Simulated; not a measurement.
Forms of one composition: C2B10H12. All species are isolated molecules in the gas phase. Each species was relaxed from one start; no search for lower structures was made at this level.

Quantity: electronic energy of isomers of C2H12B10 relative to para-carborane, in kJ/mol.

Species formed or compared: ortho-carborane (neutral, multiplicity 1), with this geometry (Å):

```xyz
24

C     -0.7304     1.1490     0.6606
C      0.4867     1.3811    -0.3813
B     -0.5310    -1.5681     0.4143
B      1.0339    -0.9247     1.0017
B     -1.0300     0.8827    -1.0065
B      0.8657     0.8223     1.1947
B     -0.4991    -0.2426     1.5993
B      0.8085    -1.3126    -0.7323
B     -0.8616    -0.8644    -1.1992
B      0.5024     0.2074    -1.6032
B      1.6651     0.1704    -0.2532
B     -1.6617    -0.2056     0.2493
H     -1.1856     2.0453     1.0772
H      0.7560     2.4156    -0.5849
H     -0.9259    -2.6550     0.7246
H      1.7680    -1.5354     1.7232
H     -1.6840     1.6905    -1.5906
H      1.3678     1.5933     1.9530
H     -0.8963    -0.2352     2.7257
H      1.3946    -2.2125    -1.2617
H     -1.4823    -1.4319    -2.0507
H      0.8677     0.5328    -2.6928
H      2.8053     0.4711    -0.4429
H     -2.8340    -0.1735     0.4757
```

Question: Give the electronic energy of isomers of C2H12B10 relative to para-carborane at the level frozen-core CCSD(T)/def2-SVP // B3LYP-D3(BJ)/def2-SVP.

Answer: 81.4 kJ/mol.
